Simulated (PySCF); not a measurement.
## From orbital energies to the Hartree-Fock energy

System: H2P, charge -1, singlet, geometry from GFN2-xTB. Level: HF/6-31G in PySCF. Sums are taken with unrounded values, so a last digit can differ.

Occupied orbital energies (Eh, each doubly occupied): -79.62215, -7.18248, -5.07730, -5.07559, -5.07213, -0.56742, -0.25553, -0.12893, -0.02363. One-electron energy -501.75452 Eh, nuclear repulsion 12.08488 Eh.

Q: Work out the total energy, and say why twice the sum of orbital energies isn't the electronic energy.

A: Twice the sum of the occupied levels is -206.01035 Eh. It holds the one-electron energy once and the electron-electron energy twice, since each pair is counted from both sides: 2Σε = E1 + 2 E2. So E2 = (-206.01035 - (-501.75452))/2 = 147.87209 Eh, and E = E1 + E2 + E_nuc = -341.79756 Eh. PySCF's converged energy is -341.79756 Eh.
